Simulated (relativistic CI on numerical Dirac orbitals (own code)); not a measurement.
## Slater and spin-orbit integrals, Ds LXII

Computed by Dirac-Coulomb-Breit CI, orbitals from a KLI potential per configuration, model QED (radiative potential, 1s self-energy scaled to tabulated hydrogen-like ionisation energies), unscaled Slater integrals (own radial code, finite nucleus).

Slater integrals F^k, G^k are unscaled and averaged over j, outside the closed core [Ar] 3d10; ζ comes from projecting the Hamiltonian with its Breit term on Σ l·s of the shell.

- 4s2 4p6 4d10 4f3: F^2(4f,4f) = 466350, F^4(4f,4f) = 306800, F^6(4f,4f) = 225320, ζ(4f) = 94008 cm⁻¹; <r>(4f) = 0.2297, <r^2>(4f) = 0.05969 (bohr units).
- 4s2 4p6 4d9 4f4: ζ(4d) = 424180, F^2(4f,4f) = 465770, F^4(4f,4f) = 306400, F^6(4f,4f) = 225020, F^2(4d,4f) = 401710, F^4(4d,4f) = 260010, G^1(4d,4f) = 391490, G^3(4d,4f) = 275630, G^5(4d,4f) = 204240, ζ(4f) = 93507 cm⁻¹; <r>(4d) = 0.2501, <r^2>(4d) = 0.07178, <r>(4f) = 0.23, <r^2>(4f) = 0.05982 (bohr units).
- 4s2 4p6 4d10 4f2 5s: F^2(4f,4f) = 468640, F^4(4f,4f) = 308390, F^6(4f,4f) = 226510, ζ(4f) = 95108, G^3(4f,5s) = 63279 cm⁻¹; <r>(4f) = 0.2288, <r^2>(4f) = 0.05918, <r>(5s) = 0.3987, <r^2>(5s) = 0.1781 (bohr units).

Averages of the first 10 configurations, taken without configuration mixing, which lowers the lowest level and can move excited configurations by several eV; other configurations of the list can lie among them:

| Configuration | Parity | States | Average energy above the lowest level (eV) |
| --- | --- | --- | --- |
| 4s2 4p6 4d10 4f3 | odd | 364 | 81.7 |
| 4s2 4p6 4d9 4f4 | even | 10010 | 564.9 |
| 4s2 4p6 4d10 4f2 5s | even | 182 | 780.9 |
| 4s2 4p5 4d10 4f4 | odd | 6006 | 1252.8 |
| 4s2 4p6 4d10 4f2 5p | odd | 546 | 1098.3 |
| 4s2 4p6 4d10 4f 5s2 | odd | 14 | 1500.0 |
| 4s 4p6 4d10 4f4 | even | 2002 | 1992.6 |
| 4s2 4p6 4d9 4f3 5s | odd | 7280 | 1258.8 |
| 4s2 4p6 4d10 4f 5s 5p | even | 168 | 1812.5 |
| 4s2 4p6 4d10 4f2 5d | even | 910 | 1398.6 |

The run behind this took 3.2 s of wall time on one thread (processor not recorded).
